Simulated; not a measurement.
Species: the uranium ion U+. Configuration: [Rn] 5f2.5 6d2 7s0.5 (fractional occupations, a model configuration). Method: scalar-relativistic Kohn-Sham, LDA (Slater exchange, Perdew-Wang correlation), spin-unpolarised, spherical densities, point nucleus; computed with a radial shooting solver on a logarithmic mesh with Libxc functionals.

Normalised radial functions P(r) = r R(r), r in bohr:

```
   r/bohr * 6s (the largest magnitude, 0.998, reaches the edge; | marks zero)
0.0006411                             |*
0.0007524                             | *
0.0008759                             | *
 0.001028                             | *
 0.001206                             | *
 0.001416                             | *
 0.001661                             | *
 0.001934                             |  *
 0.002269                             |  *
 0.002663                             |  *
 0.003125                             |  *
 0.003667                             |  *
 0.004269                             |   *
  0.00501                             |   *
  0.00588                             |   *
   0.0069                             |  *
 0.008032                             |  *
 0.009426                             |  *
  0.01106                             | *
  0.01298                             |*
  0.01523                             *
  0.01773                            *|
  0.02081                           * |
  0.02442                         *   |
  0.02866                        *    |
  0.03363                        *    |
  0.03915                        *    |
  0.04595                         *   |
  0.05392                          *  |
  0.06327                             *
  0.07425                             |  *
  0.08644                             |     *
   0.1014                             |      *
    0.119                             |      *
   0.1397                             |   *
   0.1639                             *
   0.1908                        *    |
    0.224                    *        |
   0.2628                   *         |
   0.3084                      *      |
   0.3619                             |*
   0.4214                             |       *
   0.4945                             |             *
   0.5803                             |              *
   0.6809                             |        *
   0.7991                           * |
   0.9303                *            |
    1.092      *                      |
    1.281  *                          |
    1.503   *                         |
     1.75        *                    |
    2.054              *              |
     2.41                    *        |
    2.828                        *    |
    3.319                           * |
    3.864                            *|
    4.535                             *
    5.321                             *
    6.245                             *
    7.328                             *
    8.531                             *
    10.01                             *
    11.75                             *
```

6s: eigenvalue -55.033 eV, 5 radial nodes at r = 0.0154, 0.0632, 0.163, 0.358, 0.778 bohr, <r> = 1.46 bohr, 90 % of the charge inside 2.08 bohr.

The run behind this took 0.22 s of wall time on one thread (processor not recorded).
